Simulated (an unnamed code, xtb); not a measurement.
Pulling on the Zn1–H2 bond in GeH4Zn (SMILES [ZnH][GeH3]) (multiplicity 1 held, fragments rigid). Energies count from the point at 1.556 Å.
Geometry at that point (charge 0, multiplicity 1):
```xyz
6

Zn    -0.7925    -0.1904    -0.9931
H     -1.7524    -0.4211    -2.1959
Ge     0.6980     0.1677     0.8747
H      1.7617    -0.9450     1.0057
H      1.4762     1.4979     0.7651
H     -0.0473     0.2138     2.2271
```

Restricted levels (R-, RO-) in cc, def2 and unpolarised 6-31G sets keep to the state of the molecule at rest. U- levels take the lowest unrestricted solution at each point, which mixes spins at long bonds. Active spaces are followed from a long bond inwards. Levels need not reach the same state.

Frozen-core correlation. Filled d and f shells under p-block atoms count as core.

The values were computed with the unnamed code with Gaussian orbitals; xtb for the GFN methods. Each number belongs to the level named beside it. The GFN methods have no spin term and hold the electronic entropy of 300 K.

| level | energy at R = 4.980 Å (kcal/mol) |
|---|---|
| GFN2-xTB | 86.73 |
| R-MP2/def2-SVP | 110.40 |
| R-CCSD/def2-SVP | 82.40 |
| U-CCSD/def2-SVP | 74.79 |
| CASSCF(2,2)/def2-SVP | 68.70 |
| SC-NEVPT2 on CASSCF(2,2)/def2-SVP | … |
| FIC-NEVPT4(SD) on CASSCF(2,2)/def2-SVP | 74.95 |
| FIC-MRCISD on CASSCF(2,2)/def2-SVP | 75.07 |
| FIC-MRCISD+Q on CASSCF(2,2)/def2-SVP | 75.70 |

At this long bond R-CCSD, like R-MP2, ends too high, which is a failure of the method on a closed-shell reference and not the bond's true energy.

Complete the blanks.


- SC-NEVPT2 on CASSCF(2,2)/def2-SVP, energy at R = 4.980 Å (kcal/mol): 72.81

Doubts at one or more of the structures used: a restricted determinant that unrestricted orbitals would lower (R-MP2/def2-SVP, R-CCSD/def2-SVP); other coupled-cluster roots lie near (R-CCSD/def2-SVP); T1 above 0.05 (R-CCSD/def2-SVP); a spin-contaminated determinant (U-CCSD/def2-SVP).
